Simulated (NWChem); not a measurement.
```tsv
	SMILES	formula	geometry optimised at
A	[OH][Ga]([OH])[Cl]	GaH2O2Cl	PBE0/def2-SVP
B	[OH][Sc]([OH])[Cl]	ScH2O2Cl	PBE0/def2-SVP
C	[OH][Bi]([Cl])[OH]	BiH2O2Cl	PBE0/def2-SVP
D	OB(O)Cl	BH2O2Cl	PBE0/def2-SVP
```

### Question
Rank by static isotropic polarisability, lowest first, as NWChem gives it at PBE/def2-SVPD; def2 core potentials past Kr. Flexible species stand in one conformer each, which need not be the lowest.

### Answer
D (38.7 bohr³), A (51.5 bohr³), B (59.0 bohr³), C (70.6 bohr³)
